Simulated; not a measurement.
Au I, configuration [Xe] 4f14 5d10 6s1.

All-electron calculation, scalar-relativistic Kohn-Sham, BLYP, spin-polarised, spherical densities, finite nucleus; open shells are filled with parallel spins first (spin-orbit coupling, left out, can overturn this in heavy ions); Fermi nuclear charge, rms radius 5.4371 fm. Program: a radial shooting solver on a logarithmic mesh with Libxc functionals.

Energy parts (eV):
part                       energy
total                  -517251.28
kinetic                 578428.08
electron-nucleus      -1286759.64
Hartree                 200963.78
exchange-correlation     -9883.50

Orbitals (lengths in bohr, moments of r in powers of bohr; <r^-3> diverges for s and p1/2):
| orbital | occ. | eigenvalue (eV) | <r^-3> |
|---|---|---|---|
| 1s up | 1 | -80749.15 | - |
| 1s down | 1 | -80749.14 | - |
| 2s up | 1 | -14248.43 | - |
| 2s down | 1 | -14248.42 | - |
| 2p up | 3 | -12322.52 | 25490 |
| 2p down | 3 | -12322.52 | 25490 |
| 3s up | 1 | -3362.765 | - |
| 3s down | 1 | -3362.757 | - |
| 3p up | 3 | -2803.872 | 5829 |
| 3p down | 3 | -2803.864 | 5829 |
| 3d up | 5 | -2205.574 | 724.2 |
| 3d down | 5 | -2205.569 | 724.2 |
| 4s up | 1 | -729.5042 | - |
| 4s down | 1 | -729.4932 | - |
| 4p up | 3 | -546.1639 | 1403 |
| 4p down | 3 | -546.1510 | 1403 |
| 4d up | 5 | -325.7286 | 152.4 |
| 4d down | 5 | -325.7131 | 152.4 |
| 5s up | 1 | -108.2591 | - |
| 5s down | 1 | -108.2449 | - |
| 4f up | 7 | -81.0125 | 29.38 |
| 4f down | 7 | -80.9954 | 29.38 |
| 5p up | 3 | -59.6859 | 236.6 |
| 5p down | 3 | -59.6542 | 236.9 |
| 5d up | 5 | -6.8538 | 12.83 |
| 5d down | 5 | -6.6165 | 13.07 |
| 6s up | 1 | -6.0021 | - |
| 6s down | 0 | -5.4784 | - |

The highest occupied level is 6s up at -6.002 eV. For comparison, the ionisation energy in NIST's Atomic Spectra Database is 9.226 eV (measured). In exact Kohn-Sham theory the highest level is minus the ionisation energy, but local and semilocal functionals leave it too shallow, through self-interaction and a potential that decays too fast; potentials with the right tail come closer. Spin moment in Bohr magnetons: 1.

The calculation behind this took 0.32 s of wall time on one thread (processor not recorded).
